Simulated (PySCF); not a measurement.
C₂H₈AlFO, neutral, multiplicity 1.

```xyz
13

Al     0.1851     0.1825     0.0494
F      1.0847    -0.6797    -1.1244
C      0.8715     0.0807     1.8772
H      1.2113    -0.9377     2.1327
H      0.1161     0.3770     2.6260
H      1.7372     0.7521     2.0167
C     -0.8356     1.7108    -0.6474
H     -1.6799     1.9945     0.0070
H     -1.2422     1.5313    -1.6590
H     -0.1958     2.6077    -0.7264
O     -1.1978    -1.3068    -0.1217
H     -2.0250    -1.0264    -0.5433
H     -0.7225    -1.8477    -0.7806
```

Geometry optimised at B3LYP-D3(BJ)/def2-SVP. The structure was generated by enumeration; whether it is a known compound was not checked.

Method: PBE/pcSseg-1 (PySCF). Non-relativistic, no solvent.

**Question.** Give the absolute GIAO shielding of each atom: isotropic value and principal components (ppm). (The exact figures need the calculation; the answer reports its results.)

**Answer.** 
| atom | σ(iso) | σ11 | σ22 | σ33 | span |
|---|---|---|---|---|---|
| Al1 | 389.8 | 318.3 | 347.7 | 503.6 | 185.4 |
| F2 | 329.7 | 253.7 | 345.0 | 390.5 | 136.8 |
| C3 | 194.0 | 189.2 | 194.7 | 198.2 | 9.0 |
| H4 | 31.8 | 27.4 | 29.2 | 39.0 | 11.6 |
| H5 | 32.0 | 27.9 | 29.4 | 38.6 | 10.7 |
| H6 | 31.8 | 27.7 | 28.9 | 38.9 | 11.2 |
| C7 | 193.7 | 189.8 | 192.1 | 199.1 | 9.3 |
| H8 | 32.1 | 28.4 | 29.4 | 38.6 | 10.2 |
| H9 | 32.2 | 27.9 | 29.6 | 39.1 | 11.2 |
| H10 | 31.7 | 27.6 | 28.7 | 38.9 | 11.3 |
| O11 | 278.4 | 233.4 | 291.8 | 310.1 | 76.7 |
| H12 | 28.7 | 21.5 | 24.4 | 40.1 | 18.7 |
| H13 | 28.1 | 20.4 | 25.3 | 38.7 | 18.3 |
